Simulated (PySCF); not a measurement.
One of the candidates below gave these computed data.

All candidates are C6H6FNO2.

* Polarisability: 90.5 au [PBE0/def2-SVPD]
* UV, first state: lowest singlet excitation: 4.81 eV (258 nm, f = 0.035) [TDDFT PBE0/def2-SVPD]
* Dipole: 4.56 D [PBE0/def2-SVPD]
* 1H NMR: chemical shifts (computed TMS as zero) by class: 7.67 (1 H), 7.36 (1 H), 6.38 (1 H), 4.20 (3 H) ppm [GIAO PBE0/pcSseg-1]
* NMR, other nuclei: isotropic shieldings of nuclei other than C and H, by class: -66 (1 N), 201 (1 O), 238 (1 O), 359 (1 F) ppm [GIAO PBE0/pcSseg-1]
* UV, strongest line: among the 6 lowest singlet transitions: S3 at 5.92 eV (209 nm, f = 0.187) [TDDFT PBE0/def2-SVPD]
* Triplet: lowest triplet excitation (Tamm–Dancoff): 3.30 eV [TDA PBE0/def2-SVPD]
* 13C NMR: chemical shifts (computed TMS as zero) by class: 151.6 (1 C), 150.6 (1 C), 141.9 (1 C), 118.6 (1 C), 118.4 (1 C), 61.1 (1 C) ppm [GIAO PBE0/pcSseg-1]
* Rotational structure: rotational constants A, B, C: 1.737, 0.802, 0.552 GHz [GFN2-xTB]

Electronic properties: PySCF, gas phase, density fitting. Levels stand in brackets. Geometry: GFN2-xTB, one conformer, isolated molecule. NMR values are class means; diastereotopic atoms form classes of their own.

**Question.** Which candidate is it?
A. `O=CN[C@@H]1C=COC=C1F`
B. `CO/C=C(/C#N)O/C=C/F`
C. `N#C[C@@H]1OC[C@@]12CO[C@H]2F`
D. `C/C=C(\F)C(=O)OCC#N`

**Answer.** B. It is `CO/C=C(/C#N)O/C=C/F`. Numbering: `[CH3:1][O:2]/[CH:3]=[C:4](/[C:5]#[N:6])[O:7]/[CH:8]=[CH:9]/[F:10]`. Its formula, C6H6FNO2, gives 4 degrees of unsaturation: 0 rings and 4 π bonds in the structure found. 6 carbons fall into 6 classes; from least to most shielded: vinylic carbon bearing oxygen [C3] (151.6 ppm), vinylic C–F carbon [C9] (150.6 ppm), vinylic carbon bearing oxygen [C8] (141.9 ppm), vinylic carbon bearing oxygen [C4] (118.6 ppm), nitrile carbon [C5] (118.4 ppm), methoxy carbon [C1] (61.1 ppm). Hydrogen classes from least to most shielded: 1 H on a vinylic carbon bearing oxygen, C8 (7.67 ppm), 1 H on a vinylic C–F carbon, C9 (7.36 ppm), 1 H on a vinylic carbon bearing oxygen, C3 (6.38 ppm), 3 H on a methoxy carbon, C1 (4.20 ppm). The other shieldings belong to: -66 ppm, nitrile nitrogen [N6]; 201 ppm, ether oxygen [O2]; 238 ppm, ether oxygen [O7]; 359 ppm, vinyl fluorine [F10]. S1 is mainly HOMO→LUMO+1 (weight 0.73); the largest Löwdin shares of the orbital it empties are 0.20 on an ether oxygen, 0.16 on the vinylic C–F carbon, 0.12 on a vinylic carbon bearing oxygen and 0.11 on a vinylic carbon bearing oxygen, of the orbital it fills 0.26 on the nitrile nitrogen, 0.22 on the nitrile carbon, 0.12 on a vinylic carbon bearing oxygen and 0.09 on an ether oxygen. The optimised geometry has point group C1 and is an asymmetric top.

The others, at the same levels:
- `N#C[C@@H]1OC[C@@]12CO[C@H]2F` fails: its computed 13C shifts are 119.7 (1 C), 119.4 (1 C), 80.5 (1 C), 78.8 (1 C), 71.3 (1 C), 50.8 (1 C) ppm, 1H shifts are 6.08 (1 H), 5.17 (1 H), 5.09 (1 H), 4.89 (1 H), 4.79 (1 H), 4.79 (1 H) ppm and lowest singlet excitation is 6.49 eV (191 nm, f = 0.005) (against 4.81 eV).
- `O=CN[C@@H]1C=COC=C1F` fails: its computed 13C shifts are 159.4 (1 C), 157.6 (1 C), 148.9 (1 C), 137.4 (1 C), 110.2 (1 C), 41.4 (1 C) ppm, 1H shifts are 8.21 (1 H), 7.22 (1 H), 6.73 (1 H), 6.13 (1 H), 5.28 (1 H), 4.61 (1 H) ppm and lowest singlet excitation is 5.26 eV (236 nm, f = 0.018) (against 4.81 eV).
- `C/C=C(\F)C(=O)OCC#N` fails: its computed 13C shifts are 167.1 (1 C), 158.1 (1 C), 131.6 (1 C), 119.4 (1 C), 49.2 (1 C), 14.0 (1 C) ppm, 1H shifts are 6.81 (1 H), 5.00 (2 H), 2.14 (3 H) ppm and rotational constant A is 3.239 GHz (against 1.737 GHz).

Each candidate is one conformer, not necessarily the lowest. The conformers computed, where there is a choice (atom-mapped SMILES and torsion angles):
- `[CH3:1][O:2]/[CH:3]=[C:4](/[C:5]#[N:6])[O:7]/[CH:8]=[CH:9]/[F:10]`: C1–O2–C3–C4 2°, C3–C4–O7–C8 -165°, C4–O7–C8–C9 -177°
- `[O:1]=[CH:2][NH:3][C@@H:4]1[CH:5]=[CH:6][O:7][CH:8]=[C:9]1[F:10]`: O1–C2–N3–C4 2°, C2–N3–C4–C5 -114°
- `[CH3:1]/[CH:2]=[C:3](\[F:4])[C:5](=[O:6])[O:7][CH2:8][C:9]#[N:10]`: C2–C3–C5–O6 2°, C3–C5–O7–C8 179°, C5–O7–C8–C9 -86°

Wall time of the runs with 16 atoms in the input: PBE0/pcSseg-1 NMR shielding (4 runs), 27 to 75 s each; TDDFT PBE0/def2-SVPD (3 runs), 50 s to 2 min each. They ran on one thread of various Arm Neoverse and Intel Xeon processors. Each time covers all that its run computed. The hosts were shared with other jobs.
